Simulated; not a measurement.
Trial structure: AlH4, start shape: square planar.

```xyz
5

Al     0.0000     0.0000     0.0000
H      1.6040     0.0000     0.0000
H      0.0000     1.6040     0.0000
H     -1.6040     0.0000     0.0000
H      0.0000    -1.6040     0.0000
```
Charge 0, spin multiplicity 2.

Question: Describe the outcome of relaxing it with frozen-core CCSD(T)/def2-TZVP, unrestricted as run.

Answer: After 3 energy evaluations the energy has fallen by 0.95 kcal/mol and the intended bonds are there, in a shape that is square planar. The end point (D4h): saddle of order 3, 646i, 646i, 561i cm⁻¹. The lowest imaginary mode moves mainly H3, H5. The symmetry of the start probably held the run here.
Displaced along the imaginary mode, the structure relaxes by a further 15.1 kcal/mol and now it ends as separated AlH3 + H (closest contact H2···H3 4.2 Å), SMILES [AlH3].[H]. No longer counted as bonds: Al1–H2 (1.65 → 4.73 Å). The end point (C2v): very flat minimum (lowest mode 8i cm⁻¹; its symmetry is not resolved).

Final geometry:
```xyz
5

Al    -0.8574     0.0000     0.0000
H      3.8738     0.0000     0.0000
H     -0.0671     1.3690     0.0000
H     -2.4382     0.0000     0.0000
H     -0.0671    -1.3690     0.0000
```

Another start of this set ends 1.08 kcal/mol lower at this level (AlH3 + H, closest contact Al···H 2.25 Å; C3v). At the end point <S²> of the reference = 0.75. At the end point: Which piece holds the spin is not read from the run. At the end point: Distances between the pieces and their soft modes are only loosely converged. Bonds are judged by distance (1.2 times the sum of covalent radii, 1.32 for bridging hydrogen, 1.5 where pieces are held stiffly; atoms across a flat four-ring of two O, N, S or halogen bridges, and doubly bridged s-block atoms, are not joined).
